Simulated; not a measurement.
`[CH3][GaH][SiH2]S` and `CB[SiH2]S` differ in one element.

PBE0-D4/def2-TZVP geometries, multiplicity 1. Each molecule was computed in one conformer, which needn't be the lowest.

Scalar relativity is left out up to krypton.

```tsv
property	`[CH3][GaH][SiH2]S`
HOMO–LUMO gap (ωB97M-V/def2-TZVPP) / eV	9.50
size of the dipole moment (ωB97M-V/def2-TZVPP) / D	0.92
HOMO–LUMO gap (PBE/def2-TZVPP) / eV	4.05
LUMO energy (ωB97M-V/def2-TZVPP) / eV	0.78
HOMO energy (ωB97M-V/def2-TZVPP) / eV	-8.72
LUMO energy (PBE/def2-TZVPP) / eV	-1.68
```

Q: What does the change do to each property? (An estimate is asked.)

A: the program gave:
| property | `CB[SiH2]S` | shift |
| --- | --- | --- |
| HOMO–LUMO gap (ωB97M-V/def2-TZVPP) / eV | 9.49 | -0.01 |
| size of the dipole moment (ωB97M-V/def2-TZVPP) / D | 0.77 | -0.15 |
| HOMO–LUMO gap (PBE/def2-TZVPP) / eV | 3.12 | -0.93 |
| LUMO energy (ωB97M-V/def2-TZVPP) / eV | 0.01 | -0.77 |
| HOMO energy (ωB97M-V/def2-TZVPP) / eV | -9.48 | -0.76 |
| LUMO energy (PBE/def2-TZVPP) / eV | -2.94 | -1.26 |

With PBE0 the HOMO falls by 0.55 eV and the LUMO falls by 1.06 eV, so the gap narrows by about 0.51 eV. PBE moves the HOMO by -0.33 eV and ωB97M-V by -0.76 eV. Dipoles are sizes alone; their direction can turn.

Positive LUMOs are unbound, so they and the gaps depend on the basis.

Wall times of runs on species here (11 atoms): PBE0-D4/def2-TZVPP single point (2 runs), 3.3 to 3.6 s each on 2 to 4 threads; B97M-V/def2-TZVPP single point, 12 s on 2 threads; PBE0-D4/def2-TZVP relaxation (2 runs), 40 to 48 s each on 2 to 4 threads; PBE0-D4/def2-TZVP vibrational analysis, 2.7 min on 2 threads. The processor was Arm Neoverse V2. The hosts were shared with other jobs. The program was a development build.
